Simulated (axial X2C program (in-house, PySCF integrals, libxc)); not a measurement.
## FmOH⁺: the levels of the configuration f12 s0

Computed with an in-house all-electron X2C program for linear molecules (integrals from PySCF): two-component X2C with atomic mean-field Coulomb and Gaunt terms, basis Fm dyall-v3z, O dyall-v3z, H dyall-v3z (cores contracted in-house). Orbitals come from Hartree–Fock averaged over the configuration Fm f12 s0; CI then distributes these electrons over the f, s shells of Fm. The speed of light was multiplied by 1.3, so these are model numbers.

Fm–O–H held linear, bonds 2.075 and 0.950 Å (the second held) (near the minimum of the configuration average).

Lowest levels of this model:

```tsv
Ω	energy (cm⁻¹)	g∥	configuration
0	0	0.00	100% f12
1	49	2.36	100% f12
2	205	4.72	100% f12
3	495	7.07	100% f12
4	952	9.41	100% f12
5	1633	11.72	100% f12
6	2620	13.98	100% f12
4	5382	9.25	100% f12
3	5410	6.80	100% f12
2	5693	4.53	100% f12
1	5986	2.27	100% f12
0	6088	0.00	100% f12
0	8245	0.00	100% f12
1	8335	2.00	100% f12
2	8585	4.05	100% f12
3	8999	6.16	100% f12
4	9617	8.29	100% f12
5	10635	10.27	100% f12
0	12638	0.00	100% f12
1	12645	1.81	100% f12
2	12757	3.66	100% f12
3	13079	5.64	100% f12
4	13658	7.72	100% f12
0	15275	0.00	100% f12
0	15761	0.00	100% f12
```

g∥ is the magnitude of 2⟨Lz + ge Sz⟩ for the +Ω component.

This point took 2.1 s on 1 thread of Arm Neoverse V2 (shared host).

There is no dynamic correlation: spin–orbit spacings and, for f shells, spacings inside one term are the most reliable numbers, splittings between terms come out too wide, and energies between configurations are not reliable, so the lowest level need not be the ground state of the molecule. At most 4 roots were kept for each Ω > 0 (twice that for Ω = 0) within 2.2 eV of the lowest, so higher up levels can be missing between those listed; levels with Ω > 0 are doubly degenerate and listed once, Ω = 0 levels singly. States that fill the shells left empty in the average are placed too high. The molecule was held linear; bending was not examined.
